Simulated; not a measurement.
`CC(Br)(Br)Br` → `BrC(Br)Br` + `[CH2]` (triplet) at 298.15 K and 1 bar (formal loss of a carbene).

Gas-phase electronic energies from the program, PBE0-D4/def2-TZVP geometries. CBS: MP2 limit from def2 TZ/QZ plus the TZ coupled-cluster correction, frozen cores. This one scheme is used for every species. Triplets are unrestricted, without spin–orbit coupling. For Br outer-core shells are correlated without core-valence functions, which leaves a few kJ/mol of doubt a bond. Scalar relativity is left out up to krypton.

| species | CCSD(T)/CBS energy (Eh) | H − E (kJ/mol) | S (J/(mol·K)) |
| --- | --- | --- | --- |
| `CC(Br)(Br)Br` | -7797.85915 | 139.9 | 354.1 |
| `BrC(Br)Br` | -7758.59084 | 63.6 | 330.6 |
| `[CH2]` (triplet) | -39.09499 | 55.4 | 195.3 |

H − E and S are ideal-gas, rigid-rotor, harmonic terms from PBE0-D4/def2-TZVP, with the whole ground term of open shells counted as degenerate. 1 Eh = 2625.50 kJ/mol, R = 8.31446 J/(mol·K).

Question: By hand: ΔE, ΔH, ΔS and ΔG.

Answer: ΔE = (-7758.59084) + (-39.09499) − (-7797.85915) = 0.17332 Eh = 455.1 kJ/mol. Δ(H − E) = 63.6 + 55.4 − 139.9 = -20.9, so ΔH = 434.2 kJ/mol. ΔS = 330.6 + 195.3 − 354.1 = 171.8 J/(mol·K). ΔG = 434.2 − 298.15 × (171.8)/1000 = 383.0 kJ/mol.

Question: By hand: the equilibrium constant, and the temperature at which ΔG would vanish if ΔH and ΔS stayed fixed.

Answer: log₁₀ K = −ΔG/(RT ln 10) = -67.1. ΔG = 0 at ΔH/ΔS = 2527 K, far beyond where these terms or the molecules hold.

The number of gas molecules changes by +1, which sets the sign of ΔS. A doubt of 5 kJ/mol in ΔE shifts log₁₀ K by 0.9 here. A triplet takes part, so the spin changes. These are equilibria of isolated gas molecules and say nothing of rates. Largest T1 diagnostic: 0.011 (customary marks: 0.02 for closed shells, 0.045 for open ones).

Wall-clock times of runs on species here (3 to 8 atoms): PBE0-D4/def2-TZVP relaxation (3 runs), 2.4 to 27 s each on 2 to 4 threads, plus one NVIDIA H100 GPU for one of the runs; PBE0-D4/def2-TZVP vibrational analysis (3 runs), 1.9 s to 1.9 min each on 2 to 4 threads, plus one NVIDIA H100 GPU for one of the runs. They ran on AMD EPYC 7R13 or Arm Neoverse V1. The hosts and some GPUs were shared, so the times are rough. The program was a development build.
